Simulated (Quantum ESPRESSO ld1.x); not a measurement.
ld1.x (Quantum ESPRESSO 7.5) input

```
 &input
    zed=100.0,
    iswitch=1,
    rel=1,
    lsd=1,
    dft='PW',
    config='[Rn] 5f12 7f1',
    dx=0.01,
    rmax=200,
    prefix='ld1',
    max_out_wfc=37,
    file_charge='ld1.rho',
 /
```

It prints:

```
     Program LD1 v.7.5 starts

     --------------------------- All-electron run ----------------------------

     scalar relativistic calculation

     atomic number is100.00
     dft =PW   lsd =1 sic =0 latt =0  beta=0.20 tr2=1.0E-14
     Exchange-correlation= PW
                           (   1   4   0   0   0   0   0)
     mesh =1791 r(mesh) = 199.30370 a.u. xmin = -8.00 dx = 0.01000
     1 Ry =  13.60569312 eV, c = 137.03599908

     n l     nl                  e(Ry)          e(Ha)          e(eV)
     1 0     1S 1( 1.00)    -10503.1206     -5251.5603   -142902.2363
     2 0     2S 1( 1.00)     -2030.1992     -1015.0996    -27622.2673
     2 1     2P 1( 3.00)     -1628.1104      -814.0552    -22151.5699
     3 0     3S 1( 1.00)      -526.3930      -263.1965     -7161.9418
     3 1     3P 1( 3.00)      -417.0543      -208.5272     -5674.3128
     4 0     4S 1( 1.00)      -140.9181       -70.4590     -1917.2881
     4 1     4P 1( 3.00)      -105.3835       -52.6917     -1433.8150
     3 2     3D 1( 5.00)      -335.0572      -167.5286     -4558.6856
     5 0     5S 1( 1.00)       -33.0990       -16.5495      -450.3346
     5 1     5P 1( 3.00)       -21.6821       -10.8410      -294.9998
     4 2     4D 1( 5.00)       -74.1707       -37.0853     -1009.1433
     6 0     6S 1( 1.00)        -5.3972        -2.6986       -73.4322
     5 2     5D 1( 5.00)       -10.9895        -5.4947      -149.5194
     4 3     4F 1( 7.00)       -42.5796       -21.2898      -579.3245
     6 1     6P 1( 3.00)        -2.7911        -1.3956       -37.9749
     5 3     5F 1( 7.00)        -1.3331        -0.6665       -18.1373
     7 3     7F 1( 1.00)        -0.1346        -0.0673        -1.8307
     1 0     1S 2( 1.00)    -10503.1207     -5251.5603   -142902.2369
     2 0     2S 2( 1.00)     -2030.1979     -1015.0989    -27622.2495
     2 1     2P 2( 3.00)     -1628.1091      -814.0545    -22151.5523
     3 0     3S 2( 1.00)      -526.3728      -263.1864     -7161.6671
     3 1     3P 2( 3.00)      -417.0330      -208.5165     -5674.0231
     4 0     4S 2( 1.00)      -140.9031       -70.4516     -1917.0847
     4 1     4P 2( 3.00)      -105.3696       -52.6848     -1433.6263
     3 2     3D 2( 5.00)      -335.0398      -167.5199     -4558.4482
     5 0     5S 2( 1.00)       -33.0374       -16.5187      -449.4970
     5 1     5P 2( 3.00)       -21.6066       -10.8033      -293.9728
     4 2     4D 2( 5.00)       -74.1554       -37.0777     -1008.9351
     6 0     6S 2( 1.00)        -5.3255        -2.6628       -72.4573
     5 2     5D 2( 5.00)       -10.9047        -5.4524      -148.3661
     4 3     4F 2( 7.00)       -42.5584       -21.2792      -579.0362
     6 1     6P 2( 3.00)        -2.7409        -1.3704       -37.2918
     5 3     5F 2( 5.00)        -1.2544        -0.6272       -17.0670
     7 3     7F 2( 0.00)        -0.1227        -0.0614        -1.6699

     final scf error:  9.9E-15 reached in  29 iterations

     Etot =  -69432.481706 Ry,  -34716.240853 Ha, -944677.038859 eV
     Total magnetization:    3.00 Bohr mag.

     Ekin =   85303.448176 Ry,   42651.724088 Ha, 1160612.538210 eV
     Encl = -179109.923960 Ry,  -89554.961980 Ha,-2436914.660680 eV
     Eh   =   25442.180026 Ry,   12721.090013 Ha,  346158.493807 eV
     Exc  =   -1068.185947 Ry,    -534.092974 Ha,  -14533.410196 eV

     normalization and overlap integrals

     s(1S/1S) =  1.000000  <r> =   0.0120  <r2> =    0.0002  r(max) =   0.0069
     s(1S/2S) = -0.067246
     s(1S/3S) = -0.029144
     s(1S/4S) = -0.014979
     s(1S/5S) = -0.007820
     s(1S/6S) = -0.003479
     s(2S/2S) =  1.000000  <r> =   0.0502  <r2> =    0.0030  r(max) =   0.0422
     s(2S/3S) = -0.019562
     s(2S/4S) = -0.009546
     s(2S/5S) = -0.004919
     s(2S/6S) = -0.002181
     s(2P/2P) =  1.000000  <r> =   0.0481  <r2> =    0.0028  r(max) =   0.0371
     s(2P/3P) = -0.014278
     s(2P/4P) = -0.006668
     s(2P/5P) = -0.003301
     s(2P/6P) = -0.001257
     s(3S/3S) =  1.000000  <r> =   0.1300  <r2> =    0.0194  r(max) =   0.1206
     s(3S/4S) = -0.007160
     s(3S/5S) = -0.003534
     s(3S/6S) = -0.001552
     s(3P/3P) =  1.000000  <r> =   0.1364  <r2> =    0.0216  r(max) =   0.1255
     s(3P/4P) = -0.005748
     s(3P/5P) = -0.002724
     s(3P/6P) = -0.001029
     s(4S/4S) =  1.000000  <r> =   0.2792  <r2> =    0.0879  r(max) =   0.2658
     s(4S/5S) = -0.002638
     s(4S/6S) = -0.001125
     s(4P/4P) =  1.000000  <r> =   0.3050  <r2> =    0.1056  r(max) =   0.2908
     s(4P/5P) = -0.002089
     s(4P/6P) = -0.000768
     s(3D/3D) =  1.000000  <r> =   0.1247  <r2> =    0.0182  r(max) =   0.1028
     s(3D/4D) = -0.004220
     s(3D/5D) = -0.001788
     s(5S/5S) =  1.000000  <r> =   0.5658  <r2> =    0.3579  r(max) =   0.5405
     s(5S/6S) = -0.000780
     s(5P/5P) =  1.000000  <r> =   0.6433  <r2> =    0.4646  r(max) =   0.6095
     s(5P/6P) = -0.000524
     s(4D/4D) =  1.000000  <r> =   0.3151  <r2> =    0.1141  r(max) =   0.2908
     s(4D/5D) = -0.001544
     s(6S/6S) =  1.000000  <r> =   1.2480  <r2> =    1.7419  r(max) =   1.1330
     s(5D/5D) =  1.000000  <r> =   0.7436  <r2> =    0.6281  r(max) =   0.6803
     s(4F/4F) =  1.000000  <r> =   0.3048  <r2> =    0.1078  r(max) =   0.2503
     s(4F/5F) = -0.000818
     s(4F/7F) = -0.000044
     s(6P/6P) =  1.000000  <r> =   1.5928  <r2> =    2.8615  r(max) =   1.3977
     s(5F/5F) =  1.000000  <r> =   1.1050  <r2> =    1.5087  r(max) =   0.8227
     s(5F/7F) = -0.000029
     s(7F/7F) =  1.000000  <r> =  14.8322  <r2> =  249.5289  r(max) =  15.8763
     s(1S/1S) =  1.000000  <r> =   0.0120  <r2> =    0.0002  r(max) =   0.0069
     s(1S/2S) = -0.067246
     s(1S/3S) = -0.029144
     s(1S/4S) = -0.014979
     s(1S/5S) = -0.007826
     s(1S/6S) = -0.003465
     s(2S/2S) =  1.000000  <r> =   0.0502  <r2> =    0.0030  r(max) =   0.0422
     s(2S/3S) = -0.019562
     s(2S/4S) = -0.009545
     s(2S/5S) = -0.004923
     s(2S/6S) = -0.002173
     s(2P/2P) =  1.000000  <r> =   0.0481  <r2> =    0.0028  r(max) =   0.0371
     s(2P/3P) = -0.014278
     s(2P/4P) = -0.006668
     s(2P/5P) = -0.003304
     s(2P/6P) = -0.001247
     s(3S/3S) =  1.000000  <r> =   0.1300  <r2> =    0.0194  r(max) =   0.1206
     s(3S/4S) = -0.007159
     s(3S/5S) = -0.003537
     s(3S/6S) = -0.001546
     s(3P/3P) =  1.000000  <r> =   0.1364  <r2> =    0.0216  r(max) =   0.1255
     s(3P/4P) = -0.005748
     s(3P/5P) = -0.002727
     s(3P/6P) = -0.001021
     s(4S/4S) =  1.000000  <r> =   0.2792  <r2> =    0.0879  r(max) =   0.2658
     s(4S/5S) = -0.002640
     s(4S/6S) = -0.001120
     s(4P/4P) =  1.000000  <r> =   0.3050  <r2> =    0.1055  r(max) =   0.2908
     s(4P/5P) = -0.002090
     s(4P/6P) = -0.000762
     s(3D/3D) =  1.000000  <r> =   0.1247  <r2> =    0.0182  r(max) =   0.1028
     s(3D/4D) = -0.004220
     s(3D/5D) = -0.001790
     s(5S/5S) =  1.000000  <r> =   0.5655  <r2> =    0.3575  r(max) =   0.5405
     s(5S/6S) = -0.000778
     s(5P/5P) =  1.000000  <r> =   0.6429  <r2> =    0.4640  r(max) =   0.6095
     s(5P/6P) = -0.000520
     s(4D/4D) =  1.000000  <r> =   0.3151  <r2> =    0.1141  r(max) =   0.2908
     s(4D/5D) = -0.001545
     s(6S/6S) =  1.000000  <r> =   1.2512  <r2> =    1.7515  r(max) =   1.1330
     s(5D/5D) =  1.000000  <r> =   0.7433  <r2> =    0.6277  r(max) =   0.6803
     s(4F/4F) =  1.000000  <r> =   0.3047  <r2> =    0.1078  r(max) =   0.2503
     s(4F/5F) = -0.000813
     s(4F/7F) = -0.000046
     s(6P/6P) =  1.000000  <r> =   1.6012  <r2> =    2.8929  r(max) =   1.3977
     s(5F/5F) =  1.000000  <r> =   1.1156  <r2> =    1.5458  r(max) =   0.8227
     s(5F/7F) = -0.000030
     s(7F/7F) =  1.000000  <r> =  15.1572  <r2> =  262.0557  r(max) =  16.1971

     ------------------------ End of All-electron run ------------------------
```

Run on one thread of a shared host, so times are rough (Intel(R) Xeon(R) Processor @ 2.60GHz): 1 s of CPU time, 1 s wall, 29 iterations on 1791 mesh points.
